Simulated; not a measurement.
Method: frozen-core SC-NEVPT2@CASSCF(2e,2o)/cc-pVTZ // B3LYP-D3(BJ)/def2-TZVP run with an electronic-structure code.

Input:
```yaml
crystal:
  periodic: [false, false, false]
  atoms:
    - { symbol: C, position_ang: [-1.124045, -0.124724, -0.236224] }
    - { symbol: C, position_ang: [0.280386, -0.371543, -0.632019] }
    - { symbol: N, position_ang: [1.397391, 0.219298, -0.092597] }
    - { symbol: H, position_ang: [-1.400939, 0.931084, -0.370127] }
    - { symbol: H, position_ang: [-1.293565, -0.369147, 0.822497] }
    - { symbol: H, position_ang: [-1.806617, -0.729289, -0.833733] }
    - { symbol: H, position_ang: [1.922479, 0.833319, -0.705408] }
    - { symbol: H, position_ang: [2.024903, -0.389002, 0.421666] }
basis:
  gaussian: { orbitals: cc-pVTZ }
correlation:
  method: sc_nevpt2
  active_space: { window: { electrons: 2, orbitals: 2 } }
magnetization:
  spin_polarized: false
  initial_magnetization: 2
```

Output:

```
WARN dft: RAYON_NUM_THREADS=2 ignored (pool sized by the plan → 2); use --threads N
Functional definition: HF
907 factors; integrals over basis functions are off by at most 9.3e-4 eV
mean field evaluation 1: about -3617.4241 eV, gradient 2.8e1 eV
mean field evaluation 2: about -3617.4272 eV, gradient 2.8e1 eV
mean field evaluation 4: about -3620.1827 eV, gradient 3.8e0 eV
mean field evaluation 8: about -3620.2833 eV, gradient 1.2e-1 eV
mean field -3620.28340259 eV, -133.0429611289 hartree, gradient 3.3e-6 eV, S^2 2.000000; 0 other end points of the search recorded, 0 dependent functions left out
reference -3620.28340259 eV, -133.0429611289 hartree; 13, 11 occupied and 147, 149 virtual orbitals, 907 factors
state -3620.28340259 eV, -133.0429611289 hartree
state -3620.28340259 eV, -133.0429611289 hartree; corrected -3634.06664712 eV, -133.5494860227 hartree
Total energy: -3634.06664712 eV, -133.5494860227 hartree
```
